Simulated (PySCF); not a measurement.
CH10FNSi3, SMILES N[C@H]([SiH3])[Si@@H](F)[SiH3]. Atoms are numbered in the order given.

```xyz
16

N      0.3717    -1.8383     0.1551
C      0.8434    -0.5028    -0.2890
Si     2.6317    -0.0816     0.1834
Si    -0.5527     0.5842     0.3722
F     -0.3426     2.1455    -0.0861
Si    -2.5499    -0.3177    -0.4671
H      0.6362    -2.0247     1.1225
H      0.7545    -2.5937    -0.4121
H      0.7566    -0.4545    -1.3889
H      3.0155     1.2890    -0.2624
H      2.7583    -0.1727     1.6691
H      3.5643    -1.0815    -0.4216
H     -0.5090     0.5665     1.8654
H     -2.2813    -0.9268    -1.8039
H     -3.0936    -1.3591     0.4512
H     -3.5886     0.7437    -0.6355
```
Charge 0, spin multiplicity 1.

The structure is a stationary point at B3LYP-D3(BJ)/def2-SVP. The structure was generated by enumeration; whether it is a known compound was not checked. Other conformers were not sampled.

Method: PBE/def2-TZVP in PySCF.

Atomic charges (e):

```
atom  Mulliken  meta-Löwdin    IAO  Löwdin
----  --------  -----------  -----  ------
N1       -0.46        -0.48  -0.56   -0.11
C2       -0.21        -0.44  -0.56   -0.55
Si3       0.11          [?]   0.53    0.22
Si4       0.47         0.80   0.92    0.07
F5       -0.30          [?]  -0.52   -0.01
Si6       0.00         0.14   0.22    0.11
H7        0.23          [?]   0.26    0.16
H8        0.23          [?]   0.26    0.15
H9        0.12          [?]   0.17    0.16
H10      -0.01        -0.07  -0.10   -0.03
H11      -0.03        -0.08  -0.11   -0.03
H12      -0.03        -0.08  -0.11   -0.03
H13      -0.05        -0.10  -0.13   -0.03
H14      -0.02          [?]  -0.09   -0.03
H15      -0.01          [?]  -0.08   -0.02
H16      -0.02          [?]  -0.09   -0.03
```

Some entries are withheld; supply them. (The exact figures need the calculation; the answer reports its results.)


- Si3, meta-Löwdin: 0.40
- F5, meta-Löwdin: -0.49
- H7, meta-Löwdin: 0.22
- H8, meta-Löwdin: 0.23
- H9, meta-Löwdin: 0.14
- H14, meta-Löwdin: -0.06
- H15, meta-Löwdin: -0.05
- H16, meta-Löwdin: -0.06

Give the Mayer and Wiberg (Löwdin basis) orders of the bonds. (Estimate from the structure and the level; the computed values follow.)


```tsv
bond	Mayer	Wiberg
N1–C2	0.95	1.37
C2–Si3	1.01	1.17
C2–Si4	0.95	1.08
Si4–F5	1.10	1.68
Si4–Si6	0.93	1.09
N1–H7	0.93	0.95
N1–H8	0.92	0.95
C2–H9	0.90	0.80
Si3–H10	0.94	0.95
Si3–H11	0.94	0.95
Si3–H12	0.94	0.95
Si4–H13	0.90	0.90
Si6–H14	0.93	0.95
Si6–H15	0.93	0.96
Si6–H16	0.94	0.96
```
